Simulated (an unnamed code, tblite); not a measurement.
Forces on In(NH2tBu)Me3 (C₇H₂₀InN) at its PBE-D4/def2-SVP geometry. Total charge 0; singlet.

In the def2 sets In takes a core potential; there is no spin–orbit coupling. The xTB rows come from tblite. Single mean-field runs in def2-TZVP are fitted with def2-universal-jkfit.

GFN2-xTB (tblite), largest force 0.74 eV/Å:

```xyz
29
positions Å, forces eV/Å
In   -0.980   -0.502    1.552    0.098    0.104   -0.170
N     0.314    0.891   -0.013    0.280    0.338   -0.354
C     0.866    0.473   -1.336   -0.178    0.039    0.391
C     1.553    1.669   -2.021    0.221    0.351   -0.247
C     1.880   -0.651   -1.086    0.367   -0.259   -0.015
C    -0.300   -0.035   -2.194   -0.276   -0.074   -0.327
H    -0.318    1.696   -0.144    0.230   -0.406   -0.008
H     1.078    1.247    0.580   -0.286   -0.232   -0.274
H     0.835    2.498   -2.195    0.392   -0.509    0.129
H     1.973    1.377   -3.005   -0.272    0.132    0.611
H     2.389    2.060   -1.403   -0.504   -0.254   -0.329
H     2.716   -0.304   -0.444   -0.532   -0.129   -0.370
H     1.401   -1.513   -0.583    0.152    0.557   -0.297
H     2.314   -0.998   -2.043   -0.283    0.203    0.532
H    -0.800   -0.897   -1.713    0.377    0.483   -0.167
H    -1.062    0.758   -2.346    0.495   -0.408    0.137
H     0.063   -0.348   -3.193   -0.175    0.168    0.591
C     0.460   -2.110    1.998    0.470   -0.538    0.205
H     1.487   -1.708    2.122   -0.519   -0.243   -0.063
H     0.478   -2.886    1.207    0.010    0.371    0.450
H     0.179   -2.605    2.950    0.172    0.213   -0.491
C    -2.775   -0.914    0.337   -0.625   -0.122   -0.355
H    -3.631   -1.140    1.005    0.411    0.098   -0.381
H    -2.636   -1.780   -0.340   -0.126    0.446    0.355
H    -3.053   -0.032   -0.276    0.115   -0.480    0.305
C    -1.087    1.210    2.950   -0.076    0.498    0.482
H    -1.587    2.086    2.486    0.274   -0.413    0.261
H    -0.082    1.524    3.300   -0.519   -0.118   -0.165
H    -1.677    0.934    3.848    0.307    0.180   -0.432
```

PBE-D4/def2-TZVP (unnamed code), largest force 0.30 eV/Å:

```
In -0.011 0.005 0.014
N -0.008 0.238 0.137
C 0.065 -0.006 -0.106
C 0.099 0.145 -0.115
C 0.125 -0.141 0.033
C -0.144 -0.058 -0.096
H 0.117 -0.174 -0.004
H -0.131 -0.089 -0.126
H 0.173 -0.221 0.055
H -0.106 0.063 0.245
H -0.220 -0.109 -0.146
H -0.218 -0.074 -0.162
H 0.119 0.226 -0.134
H -0.119 0.093 0.238
H 0.133 0.222 -0.127
H 0.199 -0.192 0.042
H -0.080 0.079 0.260
C 0.142 -0.169 0.058
H -0.278 -0.103 -0.037
H -0.008 0.212 0.216
H 0.070 0.131 -0.254
C -0.195 -0.046 -0.107
H 0.231 0.062 -0.179
H -0.032 0.232 0.187
H 0.075 -0.235 0.168
C -0.028 0.169 0.162
H 0.137 -0.241 0.118
H -0.265 -0.091 -0.101
H 0.157 0.072 -0.235
```

PBE0-D4/def2-TZVP (unnamed code), largest force 0.60 eV/Å:

```
In 0.021 0.056 -0.020
N 0.124 0.478 0.025
C 0.017 0.027 0.008
C 0.084 0.121 -0.101
C 0.105 -0.114 0.029
C -0.120 -0.044 -0.075
H 0.360 -0.478 0.035
H -0.414 -0.224 -0.360
H 0.324 -0.408 0.099
H -0.206 0.113 0.468
H -0.407 -0.201 -0.274
H -0.406 -0.140 -0.302
H 0.214 0.421 -0.244
H -0.220 0.174 0.441
H 0.250 0.411 -0.225
H 0.373 -0.359 0.082
H -0.150 0.148 0.480
C 0.138 -0.174 0.066
H -0.491 -0.192 -0.064
H -0.008 0.372 0.386
H 0.136 0.230 -0.454
C -0.202 -0.049 -0.102
H 0.405 0.108 -0.326
H -0.068 0.416 0.328
H 0.130 -0.422 0.293
C -0.038 0.167 0.179
H 0.244 -0.422 0.218
H -0.477 -0.153 -0.173
H 0.281 0.139 -0.418
```

Wall times with 29 atoms in the input: PBE-D4/def2-TZVP single point in the unnamed code, 3.7 s on one NVIDIA H100 GPU, with 2 threads; PBE0-D4/def2-TZVP single point in the unnamed code, 4.9 s on one NVIDIA H100 GPU, with 2 threads. They ran on 2 threads of AMD EPYC 7R13, plus one NVIDIA H100 GPU. The times give a sense of scale, and aren't a controlled comparison. The hosts and some GPUs were shared, and the unnamed code was a development build.
